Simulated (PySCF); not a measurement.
## Ac(III) with more and more H2O

Computed with PySCF 2.14.0, PBE0, def2-SVP on the ligands, density fitting, scalar-relativistic core potentials, no spin-orbit coupling, vacuum. The metal has Stuttgart RSC 1997 with ECP60. Each complex is relaxed within the symmetry of its template. Distances are means of the shortest metal–ligand contacts, charges and spins Mulliken's; removal energies are rigid, with the ligand's formal charge and no counterpoise, so too large; for an anion taken off a cation in vacuum most of it is the attraction of opposite charges, and multiply charged cations can part far more cheaply with an electron moved from ligand to metal.

```tsv
complex	point group	M–H2O (Å)	charge on M (e)	HOMO–LUMO gap (eV)	removal of one H2O (eV)	strongest infrared band, degenerate modes summed (cm⁻¹)	unstable modes (below −25 cm⁻¹)
[Ac(H2O)]3+	C2v	2.402	2.61	8.46	4.18	3499	0
[Ac(H2O)4]3+	S4	2.510	1.82	9.59	2.91	–	not given
```

(1) What does the calculation give for [Ac(H2O)3]3+?

Members with unstable modes aren't minima as they stand: saddle points kept by symmetry or, where the modes are soft, flat surfaces and noise. Moved off a saddle point of the template and relaxed again: [Ac(H2O)3]3+, [Ac(H2O)4]3+. One start shape was tried for each, so a minimum needn't be the lowest isomer.

Answers

(1) point group: D3, M–H2O (Å): 2.482, charge on M (e): 2.05, HOMO–LUMO gap (eV): 8.61, removal of one H2O (eV): 3.23, strongest infrared band, degenerate modes summed (cm⁻¹): 3618, unstable modes (below −25 cm⁻¹): 0 (lowest -23 cm⁻¹, within noise).
```xyz
10

Ac    0.0000    0.0000    0.0000
O     2.4816    0.0000    0.0000
H     3.0972   -0.7478    0.1762
H     3.0971    0.7478   -0.1762
O    -1.2408    2.1492    0.0000
H    -0.9010    3.0561    0.1762
H    -2.1962    2.3083   -0.1762
O    -1.2408   -2.1492    0.0000
H    -2.1961   -2.3083    0.1762
H    -0.9010   -3.0561   -0.1762
```

Timing: 11 timed runs behind this (inputs of 4 to 13 atoms) took 0.6 s to 6.6 min of wall time each (median 31 s), on 2 to 4 threads of various AMD EPYC, Arm Neoverse and Intel Xeon processors. The hosts were shared, so the times are rough.
